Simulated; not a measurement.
Saddle point of CH10BNO, closed shell (CH₅B ([BH2][CH3]) + H₂O + NH₃ → BH₃O ([BH2][OH]) + CH₄ + NH₃; bonds formed: C2–H7, H5–N8; dative contacts that become bonds: B1–O6; bonds broken: B1–C2, H5–O6, H7–N8), PBE0-D4/def2-TZVP structure:

B1  (-0.444, -1.075, 0.246)
C2  (0.115, 0.338, 1.315)
H3  (-1.530, -0.758, -0.204)
H4  (-0.502, -1.908, 1.123)
H5  (0.365, 0.241, -1.706)
O6  (0.491, -1.405, -0.822)
H7  (-0.051, 0.670, -0.056)
N8  (0.012, 1.113, -1.294)
H9  (1.092, -0.001, 1.665)
H10  (0.178, 1.439, 1.285)
H11  (-0.635, 0.139, 2.080)
H12  (1.169, -2.002, -0.511)
H13  (-0.906, 1.327, -1.663)
H14  (0.646, 1.883, -1.459)
(Å)

Energies are electronic, without zero-point energy. Barriers and step energies count from the start structure reached by relaxing down the imaginary mode; all methods use the PBE0-D4 structures, on which another method's saddle can fall below an end. Computed with an electronic-structure code (basis: def2-TZVPP, with def2-QZVPP for the basis limit); correlated methods freeze the cores. B3LYP uses VWN-RPA correlation. Extrapolation: Hartree–Fock as exp(−7.88 √X), correlation as X^−2.97.

| method | barrier (kcal/mol) | step energy (kcal/mol) |
| --- | --- | --- |
| SPW92 | 18.72 | 3.25 |
| PBE-D4 | 23.21 | -8.43 |
| BLYP-D4 | 25.76 | -14.59 |
| r2SCAN-D4 | 24.80 | -10.04 |
| B97M-V | 28.31 | -13.13 |
| PBE0-D4 | 25.86 | -8.85 |
| B3LYP-D4 | ? | -14.32 |
| r2SCAN0-D4 | 26.72 | -10.08 |
| BHLYP-D4 | ? | -15.49 |
| CAM-B3LYP-D4 | 28.64 | -13.05 |
| wB97X-V | 28.71 | -12.35 |
| wB97M-V | 28.08 | -11.96 |
| B2PLYP | ? | -14.86 |
| PBE-QIDH | 27.74 | -9.87 |
| RPA on PBE | 29.51 | -14.23 |
| HF | 38.89 | -26.24 |
| MP2 | 27.76 | -11.69 |
| CCSD | 31.03 | -14.33 |
| CCSD(T) | 29.28 | -12.70 |

Fill in the withheld barriers. (Judge from chemistry; the value comes from the calculation.)

Computed: B2PLYP 28.73; B3LYP-D4 27.80; BHLYP-D4 31.11 kcal/mol. Each is the energy of the saddle less that of the start structure, by the same method.

For comparison, the barrier by CCSD(T) at an estimated basis limit (MP2 extrapolated from triple and quadruple zeta, plus CCSD(T) − MP2 in triple zeta) is 28.59 kcal/mol.

The T1 diagnostic stays at or below 0.012.

The step is the kind of ligand exchange by which a precursor binds to a hydroxyl group, or is hydrolysed, in atomic layer deposition of oxides.

Labels in which every atom is bracketed show which atoms are joined, not bond orders.

For scale, one of the runs: CCSD(T)/def2-TZVPP, 264 basis functions, launched by `dft run in.yaml --threads 3 --pin off --events-out ev --progress --plain --max-ram 6092MiB`. Time: 3.5 min of wall clock on 3 CPU threads of an Intel Xeon; the host was shared. Peak host memory: 2.9 GiB.
